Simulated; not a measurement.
Results of a calculation; reference values are marked as such.
Kinetic energies: the exact non-interacting value of the Kohn-Sham orbitals and orbital-free approximations, in hartree. Species: Tc2+ [Kr] 4d5; Eu+ [Xe] 4f7 6s1; N3+ [He] 2s2; Li2+ 1s1. Code: a radial shooting solver on a logarithmic mesh with Libxc functionals. Model: non-relativistic Kohn-Sham, LDA (Slater exchange, Perdew-Wang correlation), spin-polarised, spherical densities, point nucleus. Every spin shell is full or empty, so the densities are truly spherical. Functionals are evaluated on that one density, not self-consistently.

functional       Tc2+      Eu+      N3+     Li2+
exact         4198.71  10415.3  50.5257  4.38013
Thomas-Fermi   3966.3   9892.8   45.160   4.0091
TF + vW        5799.7    13899   90.538   8.3892
TF + vW/9      4170.1    10338   50.202   4.4958
TF + vW/5      4333.0    10694   54.236   4.8851
LC94           4201.7    10414   50.217   4.4742
APBEK          4204.3    10418   50.231   4.4676
revAPBEK       4212.5    10434   50.624   4.5066
Perdew 92      4170.4    10339   50.212   4.4968
Thakkar        4177.1    10339   50.317   4.4830
Pearson        4158.2    10318   48.137   4.2741
LKT            5052.4    12233   76.293   7.1150
Ernzerhof      4182.9    10363   51.193   4.6661

Cost: 4 timed runs behind this took 0.1 to 0.43 s of wall time each, on one thread (processor not recorded).
